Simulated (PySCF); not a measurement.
Breaking a bond: LiCl, singlet.

- RKS-PBE = restricted PBE/aug-cc-pVDZ run with PySCF
- UKS-PBE = PySCF with unrestricted PBE/aug-cc-pVDZ
- RKS-M06-2X = restricted M06-2X/aug-cc-pVDZ (PySCF)
- UCCSD(T) = CCSD(T) on UHF/aug-cc-pVDZ, 5 core orbitals frozen (PySCF)

Energies relative to the lowest point of each curve near equilibrium, in mEh; the last columns give the difference from UCCSD(T):

```
R / Å  RKS-PBE  UKS-PBE  RKS-M06-2X  UCCSD(T)  RKS-PBE − UCCSD(T)  UKS-PBE − UCCSD(T)  RKS-M06-2X − UCCSD(T)
-----  -------  -------  ----------  --------  ------------------  ------------------  ---------------------
1.49     114.9    114.9       114.8     117.5                -2.5                -2.5                   -2.7
1.60      62.4     62.4        61.8      62.9                -0.5                -0.5                   -1.0
1.71      30.4     30.4        29.6      29.7                 0.6                 0.6                   -0.1
1.83      11.0     11.0        10.3      10.1                 0.9                 0.9                    0.3
1.88       6.2      6.2         5.7       5.4                 0.8                 0.8                    0.3
1.96       1.7      1.7         1.4       1.2                 0.5                 0.5                    0.2
2.01       0.4      0.4         0.2       0.1                 0.3                 0.3                    0.1
2.07       0.0      0.0         0.0       0.0                 0.0                 0.0                    0.0
2.15       1.1      1.1         1.3       1.3                -0.2                -0.2                    0.0
2.23       3.5      3.5         4.0       3.8                -0.3                -0.3                    0.2
2.32       7.3      7.3         8.1       7.6                -0.3                -0.3                    0.5
2.51      17.7     17.7        19.1      17.8                -0.1                -0.1                    1.3
2.73      31.3     31.3        33.5      31.5                -0.1                -0.1                    2.0
3.02      49.1     49.1        52.2      49.7                -0.6                -0.6                    2.5
3.33      66.2     66.2        70.3      67.6                -1.4                -1.4                    2.7
3.65      81.2     81.2        86.5      83.8                -2.6                -2.6                    2.7
4.06      96.8     96.7       103.7     101.3                -4.6                -4.6                    2.3
4.46     108.2    107.3       117.2     115.3                -7.1                -8.0                    1.9
4.95         —    115.8       130.4     129.1                   —               -13.2                    1.4
5.49         —    121.8       141.6         —                   —                   —                      —
6.03         —    125.7       149.9         —                   —                   —                      —
6.98         —    130.0       160.2         —                   —                   —                      —
7.99         —    132.7       167.5         —                   —                   —                      —
```

RKS-PBE is furthest from UCCSD(T) at 4.46 (-7.1 mEh, below); its mean absolute difference over the points is 1.3 mEh.

UKS-PBE is furthest from UCCSD(T) at 4.95 (-13.2 mEh, below); its mean absolute difference over the points is 2.0 mEh.

RKS-M06-2X is furthest from UCCSD(T) at 3.33 (2.7 mEh, above); its mean absolute difference over the points is 1.2 mEh.

A dash means that the run gave no value there, or that the column was ended at a point which the program doubted or which failed a test of continuity chosen for this set; such a test can also cut sound points.

The restricted form behind RKS-PBE, RKS-M06-2X keeps the bonding electrons paired and can't separate into open-shell fragments. The unrestricted determinant behind UKS-PBE is spin-contaminated at 4.06 to 7.99 Å (<S²> up to 0.5, against 0.00 for a pure singlet). At the longest distance UKS-PBE, RKS-M06-2X leaves fractional charges on the fragments, a sign of delocalisation error or of the restricted form. The unrestricted determinant behind UCCSD(T) is spin-contaminated at 5.49 to 7.99 Å (<S²> up to 1.0, against 0.00 for a pure singlet).
